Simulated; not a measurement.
Program: an electronic-structure code.

input.yaml

```yaml
accuracy: low
crystal:
  lattice:
    - [9.157714, 0.0, 0.0]
    - [0.0, 9.157714, 0.0]
    - [0.0, 0.0, 9.157714]
  atoms:
    - { symbol: C, position: [0.94616074, 0.18358066, 0.20660865] }
    - { symbol: C, position: [0.9870981, 0.13019147, 0.09272759] }
    - { symbol: H, position: [1.03121262, 0.08083722, -0.00457779] }
    - { symbol: H, position: [0.91725147, 0.23449719, 0.3065299] }
    - { symbol: C, position: [0.66914079, 0.91347828, 0.15906879] }
    - { symbol: C, position: [0.55975543, 0.92799263, 0.23137073] }
    - { symbol: H, position: [0.47848254, 0.97943967, 0.31002906] }
    - { symbol: H, position: [0.77684656, 0.89972108, 0.09521948] }
    - { symbol: C, position: [0.88315031, 0.96419498, 0.49918217] }
    - { symbol: C, position: [0.85773095, 1.04069481, 0.60244786] }
    - { symbol: H, position: [0.83428203, 1.12376492, 0.69012016] }
    - { symbol: H, position: [0.92318206, 0.89577842, 0.40983433] }
    - { symbol: C, position: [0.2416042, 0.04562931, 0.73437383] }
    - { symbol: C, position: [0.22504797, 0.05387244, 0.86376986] }
    - { symbol: H, position: [0.21842819, 0.04857835, 0.98201002] }
    - { symbol: H, position: [0.23904123, 0.02594918, 0.62431836] }
    - { symbol: C, position: [0.9831359, 0.33570713, 0.7223069] }
    - { symbol: C, position: [0.8882104, 0.40309527, 0.66137519] }
    - { symbol: H, position: [0.77971853, 0.43425431, 0.63040538] }
    - { symbol: H, position: [1.06999723, 0.28421974, 0.77327269] }
    - { symbol: C, position: [0.97792789, 0.6056274, 0.40178979] }
    - { symbol: C, position: [0.97770322, 0.58636613, 0.27024967] }
    - { symbol: H, position: [1.02843313, 0.57938614, 0.1678001] }
    - { symbol: H, position: [0.95496768, 0.60051483, 0.51558699] }
    - { symbol: O, position: [0.33554033, 0.51241519, 0.88074399] }
    - { symbol: C, position: [0.36948475, 0.41361364, 0.81157178] }
    - { symbol: O, position: [0.28620832, 0.31147189, 0.29026788] }
    - { symbol: C, position: [0.27728178, 0.19194822, 0.26534643] }
    - { symbol: O, position: [0.68313039, 0.56949628, 0.90947189] }
    - { symbol: C, position: [0.759023, 0.52430192, 0.99287267] }
    - { symbol: O, position: [0.58202329, 0.22230494, 0.98788015] }
    - { symbol: C, position: [0.60908876, 0.18185941, 0.87636369] }
    - { symbol: O, position: [0.05826055, 0.71442, 0.87624201] }
    - { symbol: C, position: [0.0239827, 0.6866912, 0.76486056] }
    - { symbol: O, position: [0.46794307, 0.88706395, 0.59227947] }
    - { symbol: C, position: [0.545926, 0.79873214, 0.62490358] }
basis:
  ecutwfc: 420.0
kpoints:
  mp_grid: { grid: [1, 1, 1] }
hamiltonian:
  xc: lda
scf:
  occupations: { method: fermi_dirac, width: 0.02 }
  lower_state_search: "off"
  max_iter: 2
md:
  timestep: 0.5
  n_steps: 25
  ensemble: nvt_nose_hoover
  temperature: 500.0
  initial_velocities: zero
  seed: 304884
  nose_hoover: { tau: 100.0, chain_length: 1 }
```

Run as:

```bash
$ dft run input.yaml --threads 1 --pin off --max-ram 3072MiB --backend cpu --events-out ev --progress --plain --runs-dir out
```

Question: What happens when this is run?

Answer: The calculation stopped without meeting its thresholds.

```
[...]
Error: did not converge after 2 iterations: dr2 = 2.23e-1 (threshold 3.60e-8), under the density mixer `msr1`, which `scf.mixing.algorithm: auto` chose by the deck's other keys (type `scf.mixing.algorithm: msr1` to keep it); raise `scf.max_iter`, which need not help a stalled SCF, or adjust the mixing (`scf.mixing`) or, under a smearing, its width (`scf.occupations.width`, in either direction: another width is another result); the deck sets no `scf.convergence.dr2_threshold`, so that threshold …
```

The run behind this (36 atoms in its input, 2 SCF iterations) lasted 2.1 s of wall time on one thread of Arm Neoverse V2, with a peak memory of 0.47 GiB. The host was shared, and the program was a development build.
